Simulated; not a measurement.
`CO[SiH](Cl)I` + NH₃ → `CO[SiH](N)Cl` + HI  (ligand exchange at the Si–I bond)

Computed with an electronic-structure code on PBE0-D4/def2-TZVP structures; ΔE is electronic, products minus reactants. CBS: MP2 limit from def2 TZ/QZ plus the TZ coupled-cluster correction, frozen cores. This one scheme is used for every species. DFT in def2-TZVPP. HSE06 is defined as in plane-wave codes. def2 core potentials past Kr. For I outer-core shells are correlated without core-valence functions, which leaves a few kJ/mol of doubt a bond. Each species was taken in one conformer, which may not be the lowest.

`CO[SiH](Cl)I`:

Z-matrix (Å, degrees):
```
C
O 1 1.416
H 1 1.090 2 107.6
H 1 1.093 2 110.9 3 119.2
H 1 1.095 2 111.3 3 -119.2
Si 2 1.620 1 124.7 3 177.7
I 6 2.414 2 106.9 1 176.3
Cl 6 2.048 2 110.4 1 56.0
H 6 1.477 2 112.4 1 -63.0
```

NH₃:

Z-matrix (Å, degrees):
```
N
H 1 1.013
H 1 1.013 2 107.1
H 1 1.013 2 107.1 3 -114.5
```

`CO[SiH](N)Cl`:

```xyz
11

C    -0.911    0.795    1.486
O     0.004   -0.059    0.834
Si    0.270   -0.060   -0.775
N     1.382   -1.238   -1.256
Cl   -1.522   -0.462   -1.707
H    -1.940    0.561    1.197
H    -0.712    1.848    1.255
H    -0.804    0.649    2.561
H     0.732    1.278   -1.204
H     2.369   -1.098   -1.117
H     1.134   -2.213   -1.274
```

HI:

Z-matrix (Å, degrees):
```
I
H 1 1.610
```

```
             level  ΔE (kcal/mol)
           ωB97X-V            2.7
              PBE0            4.1
             HSE06            4.2
SCS-MP2/def2-QZVPP            4.2
```

(1) What does CCSD(T)/CBS give? (Best estimate.)

(2) What do rigid-rotor, harmonic-oscillator terms from PBE0-D4/def2-TZVP frequencies (298.15 K, 1 bar) make of the CCSD(T)/CBS value? (Best estimate.)

Largest T1 diagnostic among the species: 0.010.

## Answers

(1) Computed: +4.4 kcal/mol. The listed levels differ from it by -1.7, -0.3, -0.2, -0.2 kcal/mol.

(2) Computed: ΔZPE = -2.5 kcal/mol, ΔH = +1.8 kcal/mol, ΔS = 0 J/(mol·K), ΔG = +1.8 kcal/mol.

The D4 term adds +1.0 kcal/mol with B3LYP and +0.5 kcal/mol with PBE0; it sums over pairs of atoms, weighted by their polarisabilities, and B3LYP, whose exchange is more repulsive, gets the larger term. In def2-TZVPP, CCSD(T) changes the Hartree–Fock value by +1.5 kcal/mol (the triples alone add +0.6 kcal/mol) and MP2 changes it by +3.6 kcal/mol. At CCSD(T), def2-SVP lies −3.4 kcal/mol from the extrapolated value and def2-TZVPP −2.2 kcal/mol.

B3LYP here is the variant with VWN-RPA as its local correlation; programs differ in this.

CCSD(T)/CBS has its own doubt, a few kJ/mol and more with outer-core shells, so smaller differences from it don't rank the levels.

Wall-clock times of runs on species here (2 to 11 atoms): PBE0-D4/def2-TZVPP single point (4 runs), 0.35 to 7 s each on 2 to 4 threads; CCSD(T)/def2-SVP single point (4 runs), 0.35 to 14 s each on 2 to 4 threads; CCSD(T)/def2-QZVPP single point (2 runs), 2.6 to 10 s each on 2 threads; MP2/def2-QZVPP single point (2 runs), 23 to 37 s each on 4 threads; PBE0-D4/def2-TZVP vibrational analysis (4 runs), 3.6 s to 4.9 min each on 2 to 4 threads; CCSD(T)/def2-TZVPP single point (4 runs), 0.8 s to 8 min each on 2 to 4 threads. They ran on AMD EPYC 7R13 or Arm Neoverse V1 (where recorded). Some hosts were shared, and the program was a development build.
